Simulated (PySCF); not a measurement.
Someone meant to run PBE0/6-31G in PySCF on C$_{3}$H$_{11}$BN$_{2}$, singlet, geometry from GFN2-xTB.

Input for PySCF:
```python
from pyscf import gto, scf, dft

mol = gto.Mole()
mol.atom = '''
    B    -0.51992703   -0.05391952   -0.54128785
    C    -0.87379913   -1.50937430   -1.10083896
    H    -0.00746701   -1.99572739   -1.54539066
    H    -1.64225320   -1.46615106   -1.86944630
    H    -1.24451042   -2.16779672   -0.31750704
    N    -1.20554242    1.03827227   -1.10522123
    H    -1.89206494    0.91470134   -1.82618500
    H    -1.07744104    2.00217683   -0.85602081
    N     0.44132734    0.11986041    0.47718150
    C     1.18719261   -0.96379615    1.07015701
    C     0.82661962    1.38339314    1.05770021
    H     2.26413671   -0.81953883    0.91848270
    H     1.00557983   -1.01190108    2.15105534
    H     0.89924413   -1.91087479    0.62808667
    H     0.67498226    1.36885563    2.14403106
    H     1.88795104    1.58971017    0.87011104
    H     0.24090454    2.19787876    0.64339093
'''
mol.basis = '6-31g'
mol.verbose = 4
mol.build()

mf = dft.RKS(mol)
mf.xc = '0.25*HF + 0.75*PBE + PBE'
mf.kernel()
```

The log (banner, timings and long lists left out):

```
PySCF version 2.14.0

[INPUT] verbose = 4
[INPUT] num. atoms = 17
[INPUT] num. electrons = 48
[INPUT] charge = 0
[INPUT] spin (= nelec alpha-beta = 2S) = 0
[INPUT] symmetry False subgroup None
[INPUT] Mole.unit = angstrom
[INPUT] Symbol           X                Y                Z      unit          X                Y                Z       unit  Magmom
[...]
nuclear repulsion = 242.31445114185
number of shells = 52
number of NR pGTOs = 176
number of NR cGTOs = 76
basis = 6-31g
ecp = {}

******** <class 'pyscf.dft.rks.RKS'> ********
method = RKS
initial guess = minao
damping factor = 0
level_shift factor = 0
DIIS = <class 'pyscf.scf.diis.CDIIS'>
diis_start_cycle = 1
diis_space = 8
diis_damp = 0
SCF conv_tol = 1e-09
SCF conv_tol_grad = None
SCF max_cycles = 50
direct_scf = True
direct_scf_tol = 1e-13
XC library pyscf.dft.libxc version 7.1.2
    S. Lehtola, C. Steigemann, M. J. T. Oliveira, and M. A. L. Marques,  SoftwareX 7, 1–5 (2018)
XC functionals = 0.25*HF + 0.75*PBE + PBE
    J. P. Perdew, K. Burke, and M. Ernzerhof,  Phys. Rev. Lett. 77, 3865 (1996)
    J. P. Perdew, K. Burke, and M. Ernzerhof,  Phys. Rev. Lett. 78, 1396 (1997)
    J. P. Perdew, K. Burke, and M. Ernzerhof,  Phys. Rev. Lett. 77, 3865 (1996)
    J. P. Perdew, K. Burke, and M. Ernzerhof,  Phys. Rev. Lett. 78, 1396 (1997)
radial grids:
    Treutler-Ahlrichs [JCP 102, 346 (1995); DOI:10.1063/1.469408] (M4) radial grids

becke partition: Becke, JCP 88, 2547 (1988); DOI:10.1063/1.454033
pruning grids: <function nwchem_prune>
grids dens level: 3
symmetrized grids: False
atomic radii adjust function: <function treutler_atomic_radii_adjust>
small_rho_cutoff = 0
Set gradient conv threshold to 3.16228e-05
Initial guess from minao.
tot grids = 192096
init E= -292.813111481836
[...]
cycle= 1 E= -292.963929498128  delta_E= -0.151  |g|= 1.45  |ddm|= 4.27
[...]
cycle= 2 E= -293.117230131806  delta_E= -0.153  |g|= 1.26  |ddm|= 2.29
[...]
cycle= 3 E= -293.517143525702  delta_E= -0.4  |g|= 0.152  |ddm|= 1.19
[...]
cycle= 4 E= -293.522317648767  delta_E= -0.00517  |g|= 0.0443  |ddm|= 0.15
[...]
cycle= 5 E= -293.522809268143  delta_E= -0.000492  |g|= 0.0118  |ddm|= 0.0484
[...]
cycle= 6 E= -293.52284605887  delta_E= -3.68e-05  |g|= 0.00237  |ddm|= 0.0122
[...]
cycle= 7 E= -293.522847641816  delta_E= -1.58e-06  |g|= 0.000551  |ddm|= 0.0026
[...]
cycle= 8 E= -293.522847747976  delta_E= -1.06e-07  |g|= 7.21e-05  |ddm|= 0.00084
[...]
cycle= 9 E= -293.522847750655  delta_E= -2.68e-09  |g|= 1.69e-05  |ddm|= 0.000147
[...]
cycle= 10 E= -293.522847750739  delta_E= -8.38e-11  |g|= 5.89e-06  |ddm|= 2.36e-05
[...]
Extra cycle  E= -293.522847750742  delta_E= -3.3e-12  |g|= 4.23e-06  |ddm|= 1.06e-05
converged SCF energy = -293.522847750742
```

Q: What went wrong, and how is it mended?

A: The text has no comma between exchange and correlation. The run ends without an error, but with the wrong result: -293.52285 Eh against -254.99691 Eh for the correct input (-38.53 Eh). Signs: functional in use 0.25*HF + 0.75*PBE + PBE in place of pbe0. Mend: '0.25*HF + 0.75*PBE, PBE'.
```diff
 mf = dft.RKS(mol)
-mf.xc = '0.25*HF + 0.75*PBE + PBE'
+mf.xc = 'pbe0'
 mf.kernel()
```
